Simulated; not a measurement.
Values are calculated unless marked as measured or tabulated.
All-electron atom: the seaborgium ion Sg+ in [Rn] 5f14 6d3 7s2. Level of theory: Dirac Kohn-Sham, PBEsol, spin-unpolarised, spherical densities, point nucleus; open shells are shared between the two j in proportion to 2j + 1; speed of light set to 1370.36 atomic units (10 times the physical value, a model run) (a radial shooting solver on a logarithmic mesh with Libxc functionals). Some entries of the table are withheld. Estimate them.

orbital  occ.  eigenvalue (Ry)  <r^2> (bohr^2)  <1/r> (bohr^-1)
1s1/2       2        -9922.576       0.0002704            105.7
2s1/2       2        -1773.201        0.004106            25.24
2p1/2       2        -1723.843             (1)            25.30
2p3/2       4        -1720.191             (2)            25.22
3s1/2       2        -468.6817         0.02423            10.06
3p1/2       2        -443.7485         0.02194            10.03
3p3/2       4        -442.8977         0.02200            10.01
3d3/2       4        -396.3212         0.01642            9.982
3d5/2       6        -396.0786         0.01643            9.975
4s1/2       2        -127.8785          0.1037            4.683
4p1/2       2        -115.7862          0.1026            4.616
4p3/2       4        -115.5511          0.1028            4.609
4d3/2       4        -92.87053         0.09854            4.479
4d5/2       6        -92.80812         0.09861            4.477
4f5/2       6              (3)         0.08571            4.287
4f7/2       8              (4)         0.08574            4.286
5s1/2       2        -29.72993          0.4067            2.271
5p1/2       2        -24.61161          0.4324            2.185
5p3/2       4        -24.54853          0.4333            2.182
5d3/2       4              (5)          0.5030            1.994
5d5/2       6              (6)          0.5034            1.993
6s1/2       2         -4.87328           1.957           0.9767
5f5/2       6         -3.98602          0.7811            1.595
5f7/2       8         -3.98291          0.7815            1.595
6p1/2       2         -3.34537           2.399           0.8785
6p3/2       4         -3.33503           2.406           0.8771
6d3/2     1.2         -1.10463           4.733           0.6301
6d5/2     1.8         -1.10332           4.739           0.6297
7s1/2       2         -0.80789           12.79           0.3663

Answer. 
(1) 2p1/2 <r^2> (bohr^2): 0.003001
(2) 2p3/2 <r^2> (bohr^2): 0.003012
(3) 4f5/2 eigenvalue (Ry): -60.94368
(4) 4f7/2 eigenvalue (Ry): -60.92347
(5) 5d3/2 eigenvalue (Ry): -15.35285
(6) 5d5/2 eigenvalue (Ry): -15.33827

Run time: the calculation behind this needed 0.29 s of wall time on one thread of Arm Neoverse N1. The host was shared with other jobs.
